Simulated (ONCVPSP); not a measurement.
## mendelevium: ONCV pseudisation with PBE, scalar-relativistic reference atom.

- Element: Md (Z = 101)
- Generator: ONCVPSP 4.0.1
- Type: optimised norm-conserving Vanderbilt (ONCV)
- Functional: PBE
- Relativity: scalar-relativistic
- Frozen core: [Xe] 4f14 5d10
- Valence charge: 23
- Reference configuration: 5f12.5 6s2 6p6 6d0.5 7s2
- Partial waves: 6s+7s: rc 2.30 bohr, ncon 5, nbas 8, qcut 5 1/bohr, 2 projectors; 6p: rc 1.80 bohr, ncon 4, nbas 9, qcut 5 1/bohr, 2 projectors, debl 1.5 Ha; 6d: rc 2.35 bohr, ncon 4, nbas 8, qcut 4.1 1/bohr, 2 projectors, debl 2.8 Ha; 5f: rc 1.40 bohr, ncon 3, nbas 8, qcut 11.7 1/bohr, local
- Local potential: the f channel
- Core correction: none

All-electron outer shells of the reference configuration (PBE, scalar-relativistic, ld1.x):

```tsv
shell	level (eV)	outermost node (bohr)	outermost maximum (bohr)
5d	-144.57	0.37	0.67
6s	-64.39	0.65	1.12
6p	-27.14	0.75	1.36
5f	-8.00	0.36	0.81
7s	-4.62	1.46	3.07
6d	-0.99	0.89	2.25
```

Calculated quality:

| Property | Result |
| --- | --- |
| Cutoffs needed | 56 Ha and 76 Ha (the cutoffs (Ha) at which the residual kinetic energy of the hardest occupied pseudo-wave falls to 1 and 0.1 mHa per electron) |
| Ghost test | ghosts flagged at negative energy: s at -160.3 eV; GHOST(+) flagged for p at 2.84 eV, d at 111.0 eV; a true bound ghost makes a file unfit for plane-wave use |
| Configuration tests | 1 of 4 tests not solved or not reliable |

Generation and tests took about 7.1 s on one core of a shared server CPU.
